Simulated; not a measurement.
Geometry optimisation, DFT PBE, scalar-relativistic, plane waves, PAW.

input.yaml

```yaml
crystal:
  lattice:
    - [5.784133, 0.0, 0.0]
    - [2.892067, 5.009207, 0.0]
    - [0.0, 0.0, 16.722725]
  atoms:
    - { symbol: Ag, position: [0.1666667, 0.1666667, 0.0597989] }
    - { symbol: Ag, position: [0.6666667, 0.1666667, 0.0597989] }
    - { symbol: Ag, position: [0.1666667, 0.6666667, 0.0597989] }
    - { symbol: Ag, position: [0.6666667, 0.6666667, 0.0597989] }
    - { symbol: Ag, position: [-0.1666667, 0.3333333, 0.2010057] }
    - { symbol: Ag, position: [0.3333333, 0.3333333, 0.2010057] }
    - { symbol: Ag, position: [-0.1666667, 0.8333333, 0.2010057] }
    - { symbol: Ag, position: [0.3333333, 0.8333333, 0.2010057] }
    - { symbol: Ag, position: [0.0, 0.0, 0.3422125] }
    - { symbol: Ag, position: [0.5, 0.0, 0.3422125] }
    - { symbol: Ag, position: [0.0, 0.5, 0.3422125] }
    - { symbol: Ag, position: [0.5, 0.5, 0.3422125] }
    - { symbol: "N", position: [0.259793, 0.4847502, 0.4420766] }
    - { symbol: H, position: [0.1000873, 0.5643507, 0.4779559] }
    - { symbol: H, position: [0.4194986, 0.4051497, 0.4779559] }
basis:
  ecutwfc: 420.0
kpoints:
  mp_grid: { grid: [3, 3, 1] }
hamiltonian:
  xc: pbe
scf:
  occupations: { method: gaussian, width: 0.15 }
  lower_state_search: "off"
relax:
  f_tol: 0.03
  max_steps: 60
  adjacent_minimum: "off"
  constraints: [{ sites: [0, 1, 2, 3] }]
output:
  write_density: true
  write_potential: true
  elf: true
  volumetric_format: npy
```

Run as:

```bash
$ dft run input.yaml --threads 4 --pin off --max-ram 10240MiB --backend cpu --events-out ev --progress --plain --runs-dir out
```

Q: Where does it end, and by what steps?

A: It converged. The force dipped under the threshold on the way, but the program's further checks kept it going. Limits of this set-up: thin slab, slab without dipole correction, odd electron count without spin, open-shell adsorbate without spin, a typed lattice constant that wasn't relaxed here. After 8 steps the energy has fallen by 0.594 eV; H14 moved furthest, 0.88 Å.

| step | energy less start (eV) | largest force component (eV/Å) | accepted |
| --- | --- | --- | --- |
| 0 | 0.0000 | 0.699 | yes |
| 1 | -0.2374 | 0.500 | yes |
| 2 | -0.3477 | 0.894 | yes |
| 3 | -0.4908 | 0.500 | yes |
| 4 | -0.5757 | 0.175 | yes |
| 5 | -0.5932 | 0.083 | yes |
| 6 | -0.5938 | 0.064 | yes |
| 7 | -0.5939 | 0.006 | yes |
| 8 | -0.5939 | 0.006 | yes |

```xyz
15
Lattice="5.7841 0.0000 0.0000 2.8921 5.0092 0.0000 0.0000 0.0000 16.7227" Properties=species:S:1:pos:R:3
Ag 1.446 0.835 1.000
Ag 4.338 0.835 1.000
Ag 2.892 3.339 1.000
Ag 5.784 3.339 1.000
Ag 0.000 1.699 3.554
Ag 2.892 1.688 3.431
Ag 1.458 4.154 3.415
Ag 4.326 4.154 3.415
Ag 0.000 -0.035 5.768
Ag 2.892 -0.076 5.710
Ag 1.410 2.452 5.993
Ag 4.375 2.451 5.993
N 2.892 2.495 7.641
H 2.892 3.318 8.243
H 2.892 1.675 8.249
```

Whether the end is a true minimum wasn't checked by a vibrational analysis.

Time of the run: 51 s on 4 threads of Intel(R) Xeon(R) Platinum 8488C (Sapphire Rapids), on a shared host, peak memory 1.8 GiB.
